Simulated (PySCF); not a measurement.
## Identify the compound

An unknown has the formula C₄H₁₃FOSi₃. Its calculated NMR data are:

1H NMR (300 MHz, computed): δ 7.20 (m, 1H), 5.13 (s, 2H), 4.25 (t, 2H), 3.98 (m, 2H), 3.75 (s, 3H), 0.33 (t, 3H).

13C{1H} NMR (computed): δ 169.5 (CH), 107.6 (C), 53.7 (CH3), -9.7 (CH3).

Computational details: PBE0/pcSseg-1 with gauge-including orbitals, coordinates at the GFN2-xTB level, in PySCF 2.14 (rapidly exchanging positions averaged, a single conformation, relativity neglected, no solvent model).

Scale: TMS for 1H (σref 31.72) and 13C (σref 186.93) (reference shieldings calculated alike).

Which candidate is it?
A. CO[SiH2]/C(=C\F)[SiH2][SiH2]C
B. C=C(F)[SiH2]O[SiH2][SiH](C)C
C. CCO/C(=C\[SiH2]F)[SiH2][SiH3]
D. CC[SiH2]O/C([SiH3])=C/[SiH2]F

## Answers

A. 

- Rings plus π bonds: 1 (no ring in the answer).
- 4 carbon signals for 4 carbons: no two carbons are equivalent.
- Carbon types of the structure: 1 × C, 1 × CH, 2 × CH3, leaving 6 H on heteroatoms.
- δC 169.5: alkene CH.
- δC 107.6: fully substituted alkene carbon; as expected for a trigonal carbon in a double bond.
- δC 53.7: methyl carbon bonded to O; deshielded by the electronegative neighbour.
- δC -9.7: methyl carbon bonded to Si; an electropositive neighbour leaves it electron-rich and shielded.
- δH 7.20: hydrogen on an alkene CH; attached to an sp2 carbon and in the plane of the double bond.

The others: C=C(F)[SiH2]O[SiH2][SiH](C)C would give 3 carbon signals, not 4; CC[SiH2]O/C([SiH3])=C/[SiH2]F has carbons computed at 175.1, 115.8, 8.6, 6.8, with a different DEPT pattern; CCO/C(=C\[SiH2]F)[SiH2][SiH3] has carbons computed at 179.8, 122.7, 70.2, 17.8, with a different DEPT pattern.

Splittings by 19F in the carbon and heteronuclear signals aren't shown, as no couplings were computed. Shifts are as computed. Against solution values, carbons near 30 ppm lie about +3 ppm off and those near 130 ppm about +5 ppm. Of 1211 compounds with measured shifts, 218 miss one by over three times the rms of a fit or turn the order of signals round; such compounds aren't used in these exercises. No couplings were computed; multiplicities are counted from neighbouring protons, with m where these are inequivalent, close in shift, in a saturated or five-membered ring or joined by F or P, and br s for small geminal =CH2 splittings.

Cost: 4 timed runs behind this (PBE0/pcSseg-1 NMR shielding; inputs of 22 atoms) took 51 s to 1.7 min of wall time each, on one thread of Arm Neoverse V1 or Intel Xeon at 2.7 GHz. The hosts were shared, so the times are rough.
